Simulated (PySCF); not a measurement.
Input file for PySCF: R-HF/STO-3G on BClH2 (SMILES BCl), a point of a bond scan (R = 3.200 Å).

```python
from pyscf import gto, scf, dft, mp
from pyscf.data.elements import chemcore

mol = gto.M(
    atom='''
    B    -0.01674942   -0.39900588   -1.11834023
    H    -2.84865268   -0.64469351   -2.58909562
    H     1.01635248   -0.68323555   -1.62530308
    Cl    0.00782336    0.18636860    0.52235698
    ''',
    basis='sto-3g',
    charge=0, spin=0, verbose=3, max_memory=1800)
mf = scf.RHF(mol)
mf.conv_tol = 1e-8
mf.max_cycle = 100
mf.kernel()
if not mf.converged:
    mf = mf.newton().run(mf.mo_coeff, mf.mo_occ)
```

It printed:

```
converged SCF energy = -479.733676590563
```

The run converged.

Cost: roughly 0.20 core-seconds.
